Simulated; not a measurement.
`N=C(F)S[SiH2]N` + `BO` → `BO[SiH2]N` + `N=C(F)S`  (ligand exchange at the Si–S bond)

Program: an electronic-structure code. Geometries: PBE0-D4/def2-TZVP. ΔE: electronic, gas phase. CCSD(T)/CBS is the MP2 limit (def2-TZVPP, def2-QZVPP) plus CCSD(T) − MP2 in def2-TZVPP, frozen cores. This one scheme is used for every species. DFT in def2-TZVPP. B3LYP here is the variant with VWN-RPA as its local correlation; programs differ in this. One conformer a species, not always the lowest.

**Question.** Is it downhill or uphill in electronic energy at CCSD(T)/CBS, and by how much? (Best estimate.)

**Answer.** Computed: Downhill: ΔE = -36.3 kJ/mol.

**Question.** What do these levels give: r2SCAN-D4, B2PLYP, PBE, B3LYP, RPA@PBE/def2-TZVPP, MP2/def2-TZVPP? (An estimate is asked.)

**Answer.** The program gave: r2SCAN-D4 -33.1, B2PLYP -40.3, PBE -25.2, B3LYP -41.6, RPA@PBE/def2-TZVPP -38.6, MP2/def2-TZVPP -35.2 kJ/mol.

Largest T1 diagnostic among the species: 0.014.

From BLYP to BHLYP (50 % exact exchange), in def2-TZVPP and without D4, ΔE moves by −8.4 kJ/mol. The D4 term adds +5.0 kJ/mol with B3LYP and +2.8 kJ/mol with PBE0; it sums over pairs of atoms, weighted by their polarisabilities, and B3LYP, whose exchange is more repulsive, gets the larger term. At CCSD(T), def2-SVP lies +9.4 kJ/mol from the extrapolated value and def2-TZVPP −1.4 kJ/mol.

Wall-clock times of runs on species here (5 to 11 atoms): CCSD(T)/def2-SVP single point (4 runs), 0.3 to 12 s each; PBE0-D4/def2-TZVP vibrational analysis (4 runs), 13 s to 6.3 min each. They ran on 2 to 4 threads of AMD EPYC 7R43 or Arm Neoverse V2 (where recorded). Some hosts were shared, and the program was a development build.
